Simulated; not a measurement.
A set of 12 reactions (redistribution), with CCSD(T)/CBS values in kJ/mol:

```tsv
reaction	ΔE
`CSB(Cl)Cl` + `C[B](C)[GeH3]` → `Cl[B](Cl)[GeH3]` + `CSB(C)C`	-18.9
`OC[Te][GeH3]` + `CC=[Se]` → `OC[TeH]` + `C[C]([GeH3])=[Se]`	75.2
`B[SiH](C)[SiH3]` + `[OH][Al]([F])[O][SiH3]` → `B[O][Al]([OH])[F]` + `C[SiH]([SiH3])[SiH3]`	-53.7
`P[SeH]` + `[SiH3][SiH2][GaH2]` → `P[SiH2][GaH2]` + `[SiH3][SeH]`	-55.3
`CO[Si](O)([SiH3])Br` + `N[SiH]1C=N1` → `CO[Si](N)(O)[SiH3]` + `Br[SiH]1C=N1`	12.2
`OB(O)S` + `CC[Se][Hf]([Cl])([Cl])[Cl]` → `CC[Se]B(O)O` + `[SH][Hf]([Cl])([Cl])[Cl]`	9.4
`OC(O)(O)[SiH2]F` + `CC[SiH2][SiH3]` → `CC[SiH2][SiH2]F` + `OC(O)(O)[SiH3]`	15.6
`[CH3][Ge]([OH])([OH])[Cl]` + `O[SiH](Cl)[GeH3]` → `[CH3][Ge]([OH])([OH])[GeH3]` + `O[SiH](Cl)Cl`	-28.3
`OB(O)S` + `S[CH2][GeH3]` → `OB(S)S` + `O[CH2][GeH3]`	112.6
`CC(C)B(O)O` + `O=CS[SiH3]` → `O=CB(O)O` + `CC(C)S[SiH3]`	38.6
`[Cl][Hf]([Cl])([Cl])[I]` + `C#[C][SnH2][Cl]` → `C#[C][Hf]([Cl])([Cl])[Cl]` + `[Cl][SnH2][I]`	21.2
`N[CH2][SnH2][NH2]` + `[CH3][SbH][NH2]` → `[NH2][SnH2][NH2]` + `[CH3][SbH][CH2]N`	-16.6
```

Calculated with an electronic-structure code (gas phase, PBE0-D4/def2-TZVP geometries, no zero-point term in ΔE). CCSD(T)/CBS is the MP2 limit (def2-TZVPP, def2-QZVPP) plus CCSD(T) − MP2 in def2-TZVPP, frozen cores. This one scheme is used for every species. Functionals use def2-TZVPP. B3LYP here is the variant with VWN-RPA as its local correlation; programs differ in this. Elements past krypton have def2 core potentials. For Br, Ga, Ge, Hf, I, Sb, Se, Sn, Te outer-core shells are correlated without core-valence functions, which leaves a few kJ/mol of doubt a bond. Scalar relativity is left out up to krypton. Each species was taken in one conformer, which may not be the lowest. Close contacts that the SMILES don't draw, and that count in the energies: H···Hf 2.67 Å in `CC[Se][Hf]([Cl])([Cl])[Cl]`.

Question: Give the mean, mean absolute and largest difference (level minus CCSD(T)/CBS, kJ/mol) for: PBE-D4, r2SCAN-D4, PBE0-D4, ωB97X-V, ωB97M-V, PBE, B3LYP, HF/def2-TZVPP, MP2/def2-TZVPP, CCSD/def2-TZVPP, HF/def2-QZVPP, SCS-MP2/def2-QZVPP, HF/CBS(def2), MP2/CBS(def2). (Estimate.)

Answer: Computed: 
```json
{"level": "PBE-D4", "mean": "-0.7", "mean absolute": "6.5", "largest": "-15.7"}
{"level": "r2SCAN-D4", "mean": "0.5", "mean absolute": "4.7", "largest": "16.4"}
{"level": "PBE0-D4", "mean": "0.2", "mean absolute": "4.6", "largest": "-11.9"}
{"level": "ωB97X-V", "mean": "0.2", "mean absolute": "2.7", "largest": "-6.0"}
{"level": "ωB97M-V", "mean": "0.4", "mean absolute": "1.7", "largest": "4.1"}
{"level": "PBE", "mean": "-0.9", "mean absolute": "7.0", "largest": "15.3"}
{"level": "B3LYP", "mean": "-0.5", "mean absolute": "4.8", "largest": "-9.9"}
{"level": "HF/def2-TZVPP", "mean": "1.3", "mean absolute": "6.3", "largest": "-11.1"}
{"level": "MP2/def2-TZVPP", "mean": "1.5", "mean absolute": "3.2", "largest": "14.7"}
{"level": "CCSD/def2-TZVPP", "mean": "0.6", "mean absolute": "1.9", "largest": "7.4"}
{"level": "HF/def2-QZVPP", "mean": "1.4", "mean absolute": "6.7", "largest": "-11.4"}
{"level": "SCS-MP2/def2-QZVPP", "mean": "0.6", "mean absolute": "1.8", "largest": "4.7"}
{"level": "HF/CBS(def2)", "mean": "1.4", "mean absolute": "6.8", "largest": "-11.4"}
{"level": "MP2/CBS(def2)", "mean": "0.9", "mean absolute": "2.9", "largest": "-6.3"}
```

The largest T1 diagnostic in the set is 0.017, for `O=CS[SiH3]` (customary mark 0.02).

CCSD(T)/CBS is a level of theory with its own doubt, and the functionals carry their triple-zeta basis error, so these figures describe this set and don't rank the functionals.

Wall times of runs on species here (5 to 15 atoms): PBE-D4/def2-TZVPP single point (47 runs), 0.6 to 16 s each on 2 to 4 threads, plus one NVIDIA H100 GPU for 7 of the runs; r2SCAN-D4/def2-TZVPP single point (47 runs), 0.95 to 12 s each on 2 to 4 threads, plus one NVIDIA H100 GPU for 7 of the runs; B97M-V/def2-TZVPP single point (34 runs), 1.6 to 18 s each on 2 to 4 threads, plus one NVIDIA H100 GPU for one of the runs; CCSD(T)/def2-QZVPP single point (3 runs), 6 s to 1.9 min each on one NVIDIA H100 GPU, with 2 threads; PBE0-D4/def2-TZVP relaxation (47 runs), 6.5 s to 2.4 min each on 2 to 4 threads, plus one NVIDIA H100 GPU for 8 of the runs; PBE0-D4/def2-TZVP vibrational analysis (32 runs), 24 s to 5.2 min each on 2 to 4 threads, plus one NVIDIA H100 GPU for 2 of the runs. They ran on various AMD EPYC, Arm Neoverse and Intel Xeon processors (where recorded). Some hosts and some GPUs were shared, and the program was a development build.
